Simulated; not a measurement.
All-electron atom: Po in [Hg] 6p2 7p2 (not the ground configuration). Calculated with a radial shooting solver on a logarithmic mesh with Libxc functionals: scalar-relativistic Kohn-Sham, revPBE, spin-polarised, spherical densities, point nucleus; open shells are filled with parallel spins first (spin-orbit coupling, left out, can overturn this in heavy ions).

Normalised radial functions P(r) = r R(r), r in bohr:

r,5d up,5d down,6p down
0.0008349,0.0000,0.0000,0.0008
0.0009797,0.0000,0.0000,0.0011
0.001159,0.0000,0.0000,0.0014
0.001371,0.0000,0.0000,0.0019
0.001622,0.0000,0.0000,0.0025
0.001918,0.0001,0.0001,0.0032
0.002251,0.0001,0.0001,0.0042
0.002663,0.0002,0.0002,0.0055
0.00315,0.0003,0.0003,0.0072
0.003727,0.0004,0.0004,0.0094
0.004409,0.0007,0.0007,0.0122
0.005215,0.0011,0.0011,0.0158
0.00612,0.0017,0.0017,0.0201
0.007239,0.0026,0.0026,0.0258
0.008564,0.0040,0.0040,0.0329
0.01013,0.0062,0.0062,0.0414
0.01198,0.0095,0.0095,0.0515
0.01406,0.0141,0.0142,0.0626
0.01664,0.0213,0.0215,0.0752
0.01968,0.0318,0.0320,0.0883
0.02328,0.0468,0.0471,0.1005
0.02754,0.0677,0.0681,0.1099
0.03232,0.0944,0.0950,0.1137
0.03823,0.1308,0.1316,0.1094
0.04522,0.1760,0.1771,0.0933
0.05349,0.2287,0.2301,0.0631
0.06328,0.2844,0.2862,0.0184
0.07426,0.3329,0.3350,-0.0344
0.08784,0.3668,0.3691,-0.0922
0.1039,0.3672,0.3695,-0.1392
0.1229,0.3173,0.3193,-0.1585
0.1454,0.2056,0.2069,-0.1358
0.172,0.0338,0.0339,-0.0662
0.2019,-0.1657,-0.1667,0.0331
0.2388,-0.3703,-0.3727,0.1428
0.2825,-0.5124,-0.5156,0.2167
0.3341,-0.5353,-0.5386,0.2163
0.3953,-0.4073,-0.4097,0.1264
0.4638,-0.1532,-0.1540,-0.0240
0.5487,0.2023,0.2038,-0.1994
0.6491,0.5697,0.5735,-0.3265
0.7678,0.8652,0.8708,-0.3492
0.9083,1.0272,1.0336,-0.2449
1.066,1.0395,1.0452,-0.0464
1.261,0.9271,0.9300,0.2139
1.492,0.7374,0.7354,0.4617
1.764,0.5265,0.5190,0.6407
2.087,0.3365,0.3260,0.7192
2.449,0.1961,0.1863,0.6980
2.897,0.0967,0.0904,0.5975
3.427,0.0404,0.0375,0.4541
4.054,0.0139,0.0130,0.3066
4.796,0.0039,0.0037,0.1845
5.673,0.0009,0.0008,0.0921
6.658,0.0002,0.0001,0.0378
7.876,0.0000,0.0000,0.0105
9.316,0.0000,0.0000,0.0024
11.02,0.0000,0.0000,0.0005
13.04,0.0000,0.0000,0.0001
15.3,0.0000,0.0000,0.0000
18.1,0.0000,0.0000,0.0000
21.41,0.0000,0.0000,0.0000

5d up: eigenvalue -42.644 eV, 2 radial nodes at r = 0.177, 0.500 bohr, <r> = 1.17 bohr, 90 % of the charge inside 1.75 bohr. 5d down: eigenvalue -42.328 eV, 2 radial nodes at r = 0.177, 0.500 bohr, <r> = 1.16 bohr, 90 % of the charge inside 1.73 bohr. 6p down (empty): eigenvalue -11.487 eV, 4 radial nodes at r = 0.0671, 0.192, 0.453, 1.10 bohr, <r> = 2.55 bohr, 90 % of the charge inside 3.75 bohr.

Cost: the calculation behind this took 0.46 s on one thread (processor not recorded).
